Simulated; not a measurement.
Consider the substitution at a C–Ge bond: `N#[C][GeH2][SH]` + CH₃OH → `COC#N` + `[SH][GeH3]`.

Isolated molecules relaxed with PBE0-D4/def2-TZVP; ΔE leaves out vibrations. CCSD(T)/CBS is the MP2 limit (def2-TZVPP, def2-QZVPP) plus CCSD(T) − MP2 in def2-TZVPP, frozen cores. This one scheme is used for every species. Functionals use def2-TZVPP. B3LYP here is the variant with VWN-RPA as its local correlation; programs differ in this. HSE06 is defined as in plane-wave codes. For Ge outer-core shells are correlated without core-valence functions, which leaves a few kJ/mol of doubt a bond. Scalar relativity is left out up to krypton. Each species was taken in one conformer, which may not be the lowest.

| level | ΔE (kJ/mol) | difference from CCSD(T)/CBS |
| --- | --- | --- |
| LDA (SPW92) | 58.9 | -39.0 |
| r2SCAN-D4 | 76.3 | -21.6 |
| B3LYP-D4 | 80.1 | -17.8 |
| HSE06-D4 | 77.8 | -20.1 |
| CAM-B3LYP-D4 | 80.5 | -17.4 |
| ωB97X-V | 83.2 | -14.7 |
| B2PLYP | 87.0 | -10.9 |
| PBE-QIDH | 87.6 | -10.3 |
| PBE | 71.4 | -26.5 |
| BLYP | 74.9 | -23.0 |
| HSE06 | 76.6 | -21.3 |
| CAM-B3LYP | 79.1 | -18.8 |
| LC-ωPBE | 81.1 | -16.8 |
| MP2/def2-TZVPP | 101.5 | 3.6 |
| SCS-MP2/def2-TZVPP | 100.1 | 2.2 |
| CCSD(T)/def2-TZVPP | 96.5 | -1.4 |
| CCSD(T)/CBS | 97.9 | 0 |

Task: What do rigid-rotor, harmonic-oscillator terms from PBE0-D4/def2-TZVP frequencies (298.15 K, 1 bar) make of the CCSD(T)/CBS value? (Estimate.)

Result: The calculation gave: ΔZPE = -4.7 kJ/mol, ΔH = +91.5 kJ/mol, ΔS = -4 J/(mol·K), ΔG = +92.6 kJ/mol.

Largest T1 diagnostic among the species: 0.014.

From r2SCAN to r2SCAN0 (25 % exact exchange), in def2-TZVPP and without D4, ΔE moves by +3.5 kJ/mol. In def2-TZVPP, CCSD(T) changes the Hartree–Fock value by +10.2 kJ/mol (the triples alone add −0.6 kJ/mol) and MP2 changes it by +15.2 kJ/mol.

CCSD(T)/CBS has its own doubt, a few kJ/mol and more with outer-core shells, so smaller differences from it don't rank the levels.

Wall-clock times of runs on species here (6 to 7 atoms): LC-wPBE/def2-TZVPP single point (2 runs), 0.9 to 1.7 s each; CAM-B3LYP-D4/def2-TZVPP single point (4 runs), 1 to 2.2 s each; HSE06-D4/def2-TZVPP single point, 2.1 s; MP2/def2-QZVPP single point (3 runs), 6 to 13 s each; CCSD(T)/def2-TZVPP single point (4 runs), 6.5 to 25 s each; CCSD(T)/def2-QZVPP single point, 87 s. They ran on 2 threads of Intel Xeon 6975P-C or Intel Xeon Platinum 8581C (where recorded). Some hosts were shared, so the times are rough. The program was a development build.
